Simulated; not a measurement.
Numerical settings for the plutonium ion Pu14+, [Hg]. Method: Dirac Kohn-Sham, PBE, spin-unpolarised, spherical densities, finite nucleus; Fermi nuclear charge, rms radius 5.8948 fm; computed with a radial shooting solver on a logarithmic mesh with Libxc functionals. The defaults (mesh step 0.008 in ln r, mesh end at 40 bohr or more with all orbitals vanishing there, Anderson mixing 0.5 over 9 steps, a residual threshold with the energy settled to 1e-9 hartree or 1e-11 of itself, here a cap of 80 iterations) give E = -29618.509 hartree and 6s1/2 at -253.93 eV in 15 iterations. Run on one thread of a shared host, so times are rough (Arm Neoverse N1): 0.21 s of CPU time, 0.21 s wall, 15 iterations on 2189 mesh points. Changes against that run (0 stands for a change within the tolerance of the run):

setting                    iterations  converged  E (mhartree)  e(6s1/2) (meV)  CPU (s)
mesh step in ln r 0.2               4         no      diverged               -     0.01
mesh step in ln r 0.003            15        yes             0               0     0.53
mesh step in ln r 0.012            15        yes             0               0     0.15
residual threshold 0.1              9        yes             0           +2.57     0.15
residual threshold 0.01             9        yes             0           +2.57     0.16
mixing 2.5                         17        yes             0               0     0.23
linear mixing, mixing 0.2          80         no             0               0     0.79
linear mixing, mixing 1            75        yes             0               0     0.84
mixing history 2                   21        yes             0               0     0.25
iteration cap 8                     8         no             0           +2.57     0.12

No run marked as converged misses the energy by more than 1 mhartree. A mesh that ends early acts as a hard wall.
